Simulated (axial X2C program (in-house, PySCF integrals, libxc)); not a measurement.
RaO⁺: properties at the nuclei

Calculated with an in-house all-electron X2C program for linear molecules (integrals from PySCF): two-component X2C with atomic mean-field Coulomb and Gaunt terms, Gaussian nuclei, basis Ra dyall-cv3z, O dyall-av3z with contracted cores.

R = 2.131 Å (near the PBE0 minimum at charge 1 of the determinant lowest at the starting distance; the state shown can have its own minimum elsewhere).

Input and command:
```json
{"zs": [88, 8], "q": 1, "bas": ["dyall-cv3z", "dyall-av3z"], "r0": 2.3, "levels": ["PBE0", "HF", "PBE50", "PBE", "LDA"], "nst": 3}
```
```bash
python soeom.py task.json out
```

Keys: zs atomic numbers; q charge; bas basis sets; r0 starting distance in Å; levels methods; nst determinants followed.

Determinant lowest in the PBE0 search, Ω = 1/2 (⟨Sz⟩ = 0.50, ⟨Lz⟩ = 0.00 at PBE0), spin on the atoms Ra 0.05, O 0.45:

```tsv
level	Eeff magnitude (GV/cm)	Ws magnitude Ra (kHz)	A∥/gI Ra (MHz)	qzz Ra (a.u.)	A∥/gI O (MHz)	qzz O (a.u.)
PBE0	38.8	113	2680	-0.91	411	2.70
HF	37	107	2340	-2.19	529	2.60
PBE50	39.1	113	2610	-1.29	433	2.69
PBE	38	111	2760	-0.35	395	2.69
LDA	37.6	109	2870	-0.26	373	2.67
```

Eeff is the effective electric field on the electron electric dipole moment in this Ω state and Ws the scalar–pseudoscalar constant of the nucleus named (defined with the proton number Z and per Ω); A∥ (defined per Ω) follows by multiplying with gI = μI/(I μN); qzz is the electric field gradient, eQq0 = 234.96 MHz × Q/barn × qzz. The operators were transformed with the bare-nucleus X2C matrices; with these basis sets, hyperfine constants and field gradients can be off by tens of per cent, and where levels differ in sign neither size nor sign is settled.

**Question.** With gI(17O) = -0.7575, Q(17O) = -0.02558 barn (g factors from the IAEA table of nuclear moments by Stone; Q from Pyykkö, Mol. Phys. 2018), turn the PBE0 values of the first state into constants in MHz.

**Answer.** A∥(17O) = 411 × -0.7575 = -311 MHz; eQq0(17O) = 234.96 × (-0.02558) × (2.70) = -16.2 MHz.

Each state is one determinant with collinear spin. Unrestricted Hartree–Fock can overshoot spin polarisation at the nuclei. States lie within half an eV, so the first need not be the ground state. Further determinants of the search, some of them spin-mixed, are not shown. Where a field gradient or hyperfine factor spreads by more than a factor of two over the levels, a constant derived from it is not to be relied on.

The run behind this (2 atoms in its input) took 4.6 s (wall time) on one thread of Arm Neoverse V2. The host was shared with other jobs, which can slow a run.
